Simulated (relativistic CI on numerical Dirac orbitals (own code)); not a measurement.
Inner-shell lines of Tc XXXI

Computed by Dirac-Coulomb-Breit CI, separate exchange-only KLI orbitals for each configuration, model QED (radiative potential, 1s self-energy scaled to tabulated hydrogen-like ionisation energies), unscaled Slater integrals (own radial code, finite nucleus).

Configuration list (outside the closed core 1s2 2p6): 2s2 3s2 3p, 2s 3s2 3p2, 2s 3s2 3p 4p, 2s 3s 3p3, 2s 3s 3p2 4p, 2s2 3s 3p2. Levels of other configurations are missing.

The table holds the strongest lines. The upper levels have an inner-shell vacancy. Auger decay, open to those above the ionisation limit, is not computed, and radiative decays to configurations outside the model are missing too. Absolute energies can be off by a few tenths of a per cent, so close lines can change order. LS names give the leading component, which can be well under half, for lower levels too. Brackets number the levels in order of energy.

```csv
E (eV),Upper,Lower,A (s⁻¹),gA (s⁻¹)
2871.3,2s 3s2 3p2 4P_5/2 [14],2s2 3s2 3p 2P°_3/2 [2],1.98e+13,1.19e+14
2871.8,2s 3s 3p3 4S°_3/2 [20],2s2 3s 3p2 4P_5/2 [5],3.92e+13,1.57e+14
2874.6,2s 3s2 3p2 2D_3/2 [15],2s2 3s2 3p 2P°_3/2 [2],2.07e+13,8.29e+13
2876.2,2s 3s 3p3 2D°_5/2 [26],2s2 3s 3p2 2D_5/2 [8],2.68e+13,1.61e+14
2880.8,2s 3s 3p3 4S°_3/2 [20],2s2 3s 3p2 4P_3/2 [4],2.17e+13,8.68e+13
2882.4,2s 3s 3p3 2D°_3/2 [25],2s2 3s 3p2 2D_3/2 [6],1.85e+13,7.40e+13
2884.3,2s 3s 3p3 2D°_5/2 [34],2s2 3s 3p2 2P_3/2 [10],2.16e+13,1.30e+14
2886.5,2s 3s 3p3 4D°_3/2 [22],2s2 3s 3p2 4P_5/2 [5],1.65e+13,6.61e+13
2890.7,2s 3s 3p3 2D°_5/2 [31],2s2 3s 3p2 2D_5/2 [8],2.45e+13,1.47e+14
2894.2,2s 3s 3p3 2D°_3/2 [35],2s2 3s 3p2 2S_1/2 [9],2.91e+13,1.16e+14
2895.4,2s 3s 3p3 4D°_3/2 [22],2s2 3s 3p2 4P_3/2 [4],1.93e+13,7.72e+13
2896.8,2s 3s 3p3 4D°_7/2 [24],2s2 3s 3p2 4P_5/2 [5],2.75e+13,2.20e+14
2897.5,2s 3s 3p3 4D°_5/2 [23],2s2 3s 3p2 4P_3/2 [4],3.04e+13,1.82e+14
2898.7,2s 3s 3p3 4S°_3/2 [20],2s2 3s 3p2 4P_1/2 [3],4.88e+13,1.95e+14
2898.9,2s 3s2 3p2 2P_1/2 [13],2s2 3s2 3p 2P°_1/2 [1],5.98e+13,1.20e+14
2899.1,2s 3s2 3p2 2D_5/2 [16],2s2 3s2 3p 2P°_3/2 [2],1.93e+13,1.16e+14
2901.6,2s 3s 3p3 2P°_1/2 [29],2s2 3s 3p2 2D_3/2 [6],5.28e+13,1.06e+14
2902.5,2s 3s2 3p2 2P_3/2 [17],2s2 3s2 3p 2P°_3/2 [2],7.26e+13,2.90e+14
2903.2,2s 3s2 3p2 2D_3/2 [15],2s2 3s2 3p 2P°_1/2 [1],4.83e+13,1.93e+14
2903.2,2s 3s 3p3 2P°_1/2 [36],2s2 3s 3p2 2P_3/2 [10],8.15e+13,1.63e+14
2903.4,2s 3s 3p3 2D°_3/2 [30],2s2 3s 3p2 2D_3/2 [6],4.96e+13,1.99e+14
2906.5,2s 3s 3p3 2D°_5/2 [26],2s2 3s 3p2 4P_5/2 [5],4.67e+13,2.80e+14
2908.9,2s 3s 3p3 2D°_3/2 [25],2s2 3s 3p2 4P_3/2 [4],2.73e+13,1.09e+14
2909.4,2s 3s 3p3 2D°_5/2 [34],2s2 3s 3p2 2D_5/2 [8],2.95e+13,1.77e+14
2909.8,2s 3s 3p3 4D°_1/2 [21],2s2 3s 3p2 4P_1/2 [3],3.85e+13,7.70e+13
2912.6,2s 3s2 3p2 2S_1/2 [18],2s2 3s2 3p 2P°_3/2 [2],3.90e+13,7.80e+13
2912.9,2s 3s 3p3 4P°_3/2 [28],2s2 3s 3p2 4P_5/2 [5],1.82e+13,7.28e+13
2915.4,2s 3s 3p3 2D°_3/2 [35],2s2 3s 3p2 2D_5/2 [8],3.29e+13,1.32e+14
2916.0,2s 3s 3p3 4P°_1/2 [27],2s2 3s 3p2 4P_3/2 [4],3.64e+13,7.28e+13
3679.6,2s 3s 3p2 4p 4P°_5/2 [75],2s2 3s 3p2 4P_5/2 [5],1.11e+13,6.65e+13
3680.5,2s 3s 3p2 4p 4D°_5/2 [71],2s2 3s 3p2 4P_3/2 [4],1.57e+13,9.40e+13
3680.8,2s 3s 3p2 4p 4D°_7/2 [76],2s2 3s 3p2 4P_5/2 [5],1.38e+13,1.11e+14
3682.5,2s 3s 3p2 4p 4P°_3/2 [79],2s2 3s 3p2 4P_5/2 [5],1.94e+13,7.75e+13
3689.7,2s 3s2 3p 4p 2D_5/2 [52],2s2 3s2 3p 2P°_3/2 [2],2.17e+13,1.30e+14
3690.1,2s 3s2 3p 4p 2D_3/2 [44],2s2 3s2 3p 2P°_1/2 [1],1.91e+13,7.63e+13
```

The calculation behind this took 0.25 s on one thread (processor not recorded).
